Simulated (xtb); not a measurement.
CH7FOSi2, SMILES [SiH3]C[Si@H](F)O. All values are semi-empirical tight-binding results from xtb (GFN2-xTB unless named), good for trends rather than for accurate numbers. Geometry optimised at GFN2-xTB. The structure was generated by enumeration; whether it is a known compound was not checked. One conformer was computed; it need not be the lowest.

| Property | Value |
|---|---|
| orbital gap | 5.97 eV |
| dipole moment | 1.12 D |
| zero-point energy | 47.2 kcal/mol |
| G − E(el) at 298.15 K (modified RRHO) | 26.5 kcal/mol |
| static polarisability (D4 model) | 79.2 bohr³ |
| solvation energy, GFN2-xTB/ALPB(water) | -4.1 kcal/mol |
| solvation energy, GFN2-xTB/ALPB(ch2cl2) | -3.0 kcal/mol |
